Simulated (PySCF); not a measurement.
A series of related molecules.

All values: CAM-B3LYP/def2-SVPD (PySCF) at PBE0-D3(BJ)/def2-SVP geometries, gas phase, one conformer each. Core orbitals are frozen in the response; Δα² is half the sum of the squared differences of the principal polarisabilities. The calculation is non-relativistic, for germanium too.

Question: Rank by polarisability anisotropy Δα, highest first.
A. `[CH3:1][O:2][GeH2:3][C:4]([F:5])([F:6])[F:7]` with C1–O2–Ge3–C4 -66°
B. `[H]/[N:1]=[CH:2]\[GeH2:3][C:4]([F:5])([F:6])[F:7]` with N1–C2–Ge3–C4 -116°
C. `[F:1][C:2]([F:3])([F:4])[GeH2:5][CH:6]1[CH2:7][CH2:8][CH2:9][CH2:10]1` with C2–Ge5–C6–C7 179°, Ge5–C6–C7–C8 -166°, C6–C7–C8–C9 27°, C7–C8–C9–C10 -2°, C8–C9–C10–C6 -23°
D. `[CH2:1]=[CH:2][CH2:3][GeH2:4][C:5]([F:6])([F:7])[F:8]` with C1–C2–C3–Ge4 -109°, C2–C3–Ge4–C5 -66°
E. `[NH2:1][CH2:2][GeH2:3][C:4]([F:5])([F:6])[F:7]` with H–N1–C2–Ge3 61° and -58°, N1–C2–Ge3–C4 64°
F. `[CH2:1]=[C:2]([CH3:3])[GeH2:4][C:5]([F:6])([F:7])[F:8]` with C1–C2–Ge4–C5 117°

Answer: D (4.35 Å³), C (3.99 Å³), F (3.37 Å³), B (2.87 Å³), E (1.91 Å³), A (1.35 Å³).

Question: Rank by vertical ionisation energy (ΔSCF), highest first.
A. `CO[CH2][GeH2][C](F)(F)F`
B. `N[CH2][GeH2][C](F)(F)F`
C. `F[C](F)(F)[GeH2][CH]1CCCC1`
D. `C[Si](C)(C)[O][GeH2][C](F)(F)F`
E. `C=C[CH2][GeH2][C](F)(F)F`
F. `FC(F)(F)[CH2][GeH2][C](F)(F)F`

Answer: F (11.96 eV), C (10.46 eV), A (10.28 eV), D (10.13 eV), E (9.54 eV), B (9.22 eV).

Question: Rank by mean static polarisability, lowest first.
A. `F[C](F)(F)[GeH2][O]CC`
B. `C=[CH][GeH2][C](F)(F)F`
C. `C[O][GeH2][C](F)(F)F`
D. `F[C](F)(F)[GeH2][CH]1CCCC1`
E. `C=C[CH2][GeH2][C](F)(F)F`
F. `[H]/N=[CH]\[GeH2][C](F)(F)F`

Answer: C (9.09 Å³), F (9.66 Å³), B (10.26 Å³), A (10.95 Å³), E (12.33 Å³), D (14.99 Å³).

All values together:

```tsv
SMILES	formula	μ (D)	HOMO (eV)	LUMO (eV)	α (Å³)	Δα (Å³)	electrons	α per electron (Å³)	ΔSCF removal energy (eV)
C=C[CH2][GeH2][C](F)(F)F	C4H7F3Ge	2.53	-8.74	0.74	12.33	4.35	90	0.137	9.54
CO[CH2][GeH2][C](F)(F)F	C3H7F3GeO	3.43	-9.40	0.90	11.24	2.45	92	0.122	10.28
CC[O][GeH2][C](F)(F)F	C3H7F3GeO	2.00	-9.58	0.76	10.95	2.24	92	0.119	10.34
C[O][GeH2][C](F)(F)F	C2H5F3GeO	1.92	-9.68	0.58	9.09	1.35	84	0.108	10.54
C[Si](C)(C)[O][GeH2][C](F)(F)F	C4H11F3GeOSi	1.76	-9.53	0.74	15.85	1.97	116	0.137	10.13
C=[CH][GeH2][C](F)(F)F	C3H5F3Ge	2.55	-9.64	0.40	10.26	3.14	82	0.125	10.53
C#[C][GeH2][C](F)(F)F	C3H3F3Ge	2.33	-9.94	0.48	9.78	3.93	80	0.122	10.89
N[CH2][GeH2][C](F)(F)F	C2H6F3GeN	2.29	-8.30	0.80	10.08	1.91	84	0.120	9.22
[H]/N=[CH]\[GeH2][C](F)(F)F	C2H4F3GeN	2.20	-9.10	-0.28	9.66	2.87	82	0.118	10.03
C=[C](C)[GeH2][C](F)(F)F	C4H7F3Ge	2.68	-9.22	0.54	12.18	3.37	90	0.135	9.97
F[C](F)(F)[GeH2][CH]1CCCC1	C6H11F3Ge	3.00	-9.85	0.97	14.99	3.99	106	0.141	10.46
FC(F)(F)[CH2][GeH2][C](F)(F)F	C3H4F6Ge	0.39	-11.08	0.76	10.50	2.04	108	0.097	11.96
```

Conformers: `[CH2:1]=[CH:2][CH2:3][GeH2:4][C:5]([F:6])([F:7])[F:8]` with C1–C2–C3–Ge4 -109°, C2–C3–Ge4–C5 -66°; `[CH3:1][O:2][CH2:3][GeH2:4][C:5]([F:6])([F:7])[F:8]` with C1–O2–C3–Ge4 -176°, O2–C3–Ge4–C5 62°; `[CH3:1][CH2:2][O:3][GeH2:4][C:5]([F:6])([F:7])[F:8]` with C1–C2–O3–Ge4 173°, C2–O3–Ge4–C5 68°; `[CH3:1][O:2][GeH2:3][C:4]([F:5])([F:6])[F:7]` with C1–O2–Ge3–C4 -66°; `[CH3:1][Si:2]([CH3:3])([CH3:4])[O:5][GeH2:6][C:7]([F:8])([F:9])[F:10]` with Si2–O5–Ge6–C7 49°; `[CH2:1]=[CH:2][GeH2:3][C:4]([F:5])([F:6])[F:7]` with C1–C2–Ge3–C4 -6°; `[NH2:1][CH2:2][GeH2:3][C:4]([F:5])([F:6])[F:7]` with H–N1–C2–Ge3 61° and -58°, N1–C2–Ge3–C4 64°; `[H]/[N:1]=[CH:2]\[GeH2:3][C:4]([F:5])([F:6])[F:7]` with N1–C2–Ge3–C4 -116°; `[CH2:1]=[C:2]([CH3:3])[GeH2:4][C:5]([F:6])([F:7])[F:8]` with C1–C2–Ge4–C5 117°; `[F:1][C:2]([F:3])([F:4])[GeH2:5][CH:6]1[CH2:7][CH2:8][CH2:9][CH2:10]1` with C2–Ge5–C6–C7 179°, Ge5–C6–C7–C8 -166°, C6–C7–C8–C9 27°, C7–C8–C9–C10 -2°, C8–C9–C10–C6 -23°; `[F:1][C:2]([F:3])([F:4])[CH2:5][GeH2:6][C:7]([F:8])([F:9])[F:10]` with C2–C5–Ge6–C7 172°.

Question: By how much does the ΔSCF value exceed −ε(HOMO) over the species that have both?

Answer: By 0.60 to 0.95 eV, 0.82 eV on average, over 12 species.

Cost: 12 timed runs behind this (TDDFT CAM-B3LYP/def2-SVPD; inputs of 10 to 21 atoms) needed 99 s to 25 min of wall time each (median 3.4 min), on one thread of various Arm Neoverse processors. The hosts were shared with other jobs.
